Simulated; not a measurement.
Fm3+, 97 electrons, occupied as [Rn] 5f11 (the NIST ground configuration).

All-electron calculation, Dirac Kohn-Sham, LDA (Slater exchange, Perdew-Wang correlation), spin-unpolarised, spherical densities, point nucleus; open shells fill j = l - 1/2 first. Program: a radial shooting solver on a logarithmic mesh with Libxc functionals.

Energy parts (hartree):
part                       energy
total                 -34904.5083
kinetic                45255.4681
electron-nucleus      -92369.1515
Hartree                12752.6210
exchange-correlation    -543.4459

Orbitals (lengths in bohr, moments of r in powers of bohr; <r^-3> diverges for s and p1/2; r(90%) holds 90 % of the orbital's charge):
| orbital | occ. | eigenvalue (hartree) | <r^-3> | <r^4> | r(90%) | <r^2> |
|---|---|---|---|---|---|---|
| 1s1/2 | 2 | -5236.579 | - | 1.232e-07 | 0.0224 | 0.0002042 |
| 2s1/2 | 2 | -1011.262 | - | 0.00001598 | 0.0788 | 0.002967 |
| 2p1/2 | 2 | -977.3287 | - | 8.904e-06 | 0.0677 | 0.002004 |
| 2p3/2 | 4 | -762.3374 | 48020 | 0.00001969 | 0.0828 | 0.003161 |
| 3s1/2 | 2 | -262.6005 | - | 0.0005687 | 0.191 | 0.01930 |
| 3p1/2 | 2 | -247.2577 | - | 0.0004751 | 0.184 | 0.01719 |
| 3p3/2 | 4 | -196.6393 | 12360 | 0.0008446 | 0.212 | 0.02322 |
| 3d3/2 | 4 | -173.3165 | 2219 | 0.0005224 | 0.188 | 0.01723 |
| 3d5/2 | 6 | -163.6039 | 1619 | 0.0006118 | 0.196 | 0.01881 |
| 4s1/2 | 2 | -70.77344 | - | 0.01109 | 0.400 | 0.08804 |
| 4p1/2 | 2 | -63.71780 | - | 0.01107 | 0.400 | 0.08693 |
| 4p3/2 | 4 | -49.96622 | 3413 | 0.01844 | 0.454 | 0.1128 |
| 4d3/2 | 4 | -39.05350 | 586.4 | 0.01841 | 0.456 | 0.1097 |
| 4d5/2 | 6 | -36.61710 | 414.6 | 0.02104 | 0.472 | 0.1175 |
| 4f5/2 | 6 | -22.22199 | 107.6 | 0.01956 | 0.464 | 0.1062 |
| 4f7/2 | 8 | -21.54510 | 99.48 | 0.02084 | 0.472 | 0.1098 |
| 5s1/2 | 2 | -17.11772 | - | 0.1799 | 0.799 | 0.3589 |
| 5p1/2 | 2 | -14.21154 | - | 0.2081 | 0.829 | 0.3827 |
| 5p3/2 | 4 | -10.62494 | 884.4 | 0.3523 | 0.946 | 0.4974 |
| 5d3/2 | 4 | -6.43153 | 130.3 | 0.5407 | 1.06 | 0.6004 |
| 5d5/2 | 6 | -5.90169 | 90.27 | 0.6305 | 1.10 | 0.6474 |
| 5f5/2 | 6 | -1.31547 | 12.83 | 3.573 | 1.67 | 1.333 |
| 5f7/2 | 5 | -1.23886 | 11.48 | 4.109 | 1.72 | 1.421 |
| 6s1/2 | 2 | -3.28216 | - | 4.228 | 1.76 | 1.717 |
| 6p1/2 | 2 | -2.40599 | - | 6.593 | 1.97 | 2.113 |
| 6p3/2 | 4 | -1.82609 | 134.0 | 12.89 | 2.34 | 2.952 |

The highest occupied level is 5f7/2 at -33.711 eV. Summed over all electrons, <r^2> = 48.16 bohr^2, which gives a Langevin (diamagnetic) susceptibility term of -38.1 x 10^-6 cm^3/mol. The density falls to 0.001 e/bohr^3 at r = 3.32 bohr. For comparison, the ionisation energy in NIST's Atomic Spectra Database is 39.3 eV (semi-empirical). In exact Kohn-Sham theory the highest level is minus the ionisation energy, but local and semilocal functionals leave it too shallow, through self-interaction and a potential that decays too fast; potentials with the right tail come closer.

Beside tabulated values, note that spin-unpolarised runs miss the spin-polarisation part of the exchange energy of open shells.

Time and hardware: the run behind this took 0.17 s of wall time on one thread (processor not recorded).
